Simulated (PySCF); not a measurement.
# Dipole response of Np⁶⁵⁺ (neptunium, charge +65)

[Ar] 3d10, closed-shell 1S. Computed with PySCF 2.14 in an uncontracted even-tempered set (17 s from 20 bohr⁻², ratio 2.5; 13 p from 26 bohr⁻², ratio 2.5; 7 d from 26 bohr⁻², ratio 2.5; 4 f from 100 bohr⁻², ratio 2.7; 3 g from 150 bohr⁻², ratio 2.7), with the spin-free X2C one-electron Hamiltonian (Gaussian nucleus). Coupled (time-dependent) response in atomic units; α is the mean over directions.

| method | mean α (bohr³) | C₆ (like pair) | S(−4) |
| --- | --- | --- | --- |
| UHF | 0.0004648 | 3.397e-05 | 1.207e-08 |
| PBE0 | 0.0004666 | 3.413e-05 | 1.221e-08 |

S(−4) is the Cauchy moment in α(ω) = α(0) + S(−4) ω² + …

α(iu) at UHF:

| u (hartree) | α(iu) (bohr³) |
| --- | --- |
| 0 | 0.0004648 |
| 20.0 | 0.0004600 |
| 40.0 | 0.0004464 |
| 80.0 | 0.0004006 |
| 120 | 0.0003444 |
| 160 | 0.0002897 |
| 200 | 0.0002419 |
| 300 | 0.0001560 |
| 400 | 0.0001056 |
| 600 | 5.597e-05 |
| 1000 | 2.308e-05 |

A single London oscillator, α(iu) = α/(1 + u²/ω²), gives C₆ = (3/4) ω α². Matching the computed C₆ needs ω = 4 × 3.397e-05 / (3 × 0.0004648²) = 210 hartree.

For an ion, C₆ is the dispersion term alone; charge-induced terms of lower order in 1/R come first.

Spin-orbit coupling, which splits the p, d and f shells strongly at this Z, is absent.
